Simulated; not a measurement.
Reaction (formal exchange of groups at the Si–Si bond): `C[Si](F)(F)[SiH3]` + CH₄ → `C[Si](C)(F)F` + SiH₄

Computed with an electronic-structure code on PBE0-D4/def2-TZVP structures; ΔE is electronic, products minus reactants. CCSD(T)/CBS is the MP2 limit (def2-TZVPP, def2-QZVPP) plus CCSD(T) − MP2 in def2-TZVPP, frozen cores. This one scheme is used for every species. Functionals use def2-TZVPP. HSE06 is defined as in plane-wave codes.

`C[Si](F)(F)[SiH3]`:

```xyz
11

C    -0.984   -1.192   -0.850
Si    0.528   -0.175   -0.545
F     1.773   -1.158   -0.358
F     0.837    0.683   -1.856
Si    0.453    1.281    1.291
H    -0.840   -1.830   -1.726
H    -1.201   -1.831    0.009
H    -1.852   -0.552   -1.030
H     0.221    0.501    2.536
H     1.731    2.029    1.411
H    -0.666    2.245    1.117
```

CH₄:

Cartesian coordinates in Å:
```
C 0.000 0.000 0.000
H 0.858 0.630 0.234
H -0.253 -0.608 0.868
H 0.245 -0.650 -0.839
H -0.850 0.628 -0.263
```

`C[Si](C)(F)F`:

Z-matrix (Å, degrees):
```
C
Si 1 1.845
H 1 1.092 2 110.5
H 1 1.093 2 110.9 3 -119.9
H 1 1.093 2 110.9 3 119.9
C 2 1.845 1 115.8 3 180.0
F 2 1.596 1 108.7 3 -57.4
F 2 1.596 1 108.7 3 57.4
H 6 1.092 2 110.5 1 -180.0
H 6 1.093 2 110.9 1 -60.1
H 6 1.093 2 110.9 1 60.1
```

SiH₄:

Z-matrix (Å, degrees):
```
Si
H 1 1.485
H 1 1.485 2 109.5
H 1 1.485 2 109.5 3 -120.0
H 1 1.485 2 109.5 3 120.0
```

| level | ΔE (kJ/mol) |
| --- | --- |
| HSE06-D4 | -10.8 |
| B2PLYP | -20.3 |
| r2SCAN | -16.2 |
| r2SCAN0 | -19.4 |
| LC-ωPBE | -17.7 |
| HF/def2-SVP | -29.5 |
| CCSD(T)/def2-SVP | -22.3 |
| SCS-MP2/def2-QZVPP | -25.0 |

Task: What does CCSD(T)/CBS give? (An estimate is asked.)

Result: The calculation gave: -19.7 kJ/mol. The listed levels differ from it by 8.9, -0.6, 3.5, 0.3, 2.0, -9.8, -2.6, -5.3 kJ/mol.

Largest T1 diagnostic among the species: 0.012.

From BLYP to BHLYP (50 % exact exchange), in def2-TZVPP and without D4, ΔE moves by −11.2 kJ/mol. Leaving LDA and LC-ωPBE aside and taking each functional with its dispersion term where it has one, the values, not all of them listed here, spread over 19.6 kJ/mol, from ωB97M-V to PBE-D4. LDA lies −6.2 kJ/mol from PBE without D4.

CCSD(T)/CBS has its own doubt, a few kJ/mol and more with outer-core shells, so smaller differences from it don't rank the levels.

Wall times of runs on species here (5 to 11 atoms): PBE-D4/def2-TZVPP single point (4 runs), 0.3 to 2.4 s each on 2 to 4 threads; LC-wPBE/def2-TZVPP single point, 2.2 s on 4 threads; B97M-V/def2-TZVPP single point (4 runs), 1 to 9 s each on 2 to 4 threads; CCSD(T)/def2-QZVPP single point (2 runs), 4.8 to 12 s each on 2 threads; MP2/def2-QZVPP single point (2 runs), 18 to 20 s each on 4 threads; CCSD(T)/def2-TZVPP single point (4 runs), 0.55 s to 2.8 min each on 2 to 4 threads. They ran on Arm Neoverse V1 or Arm Neoverse V2 (where recorded). Some hosts were shared, so the times are rough. The program was a development build.
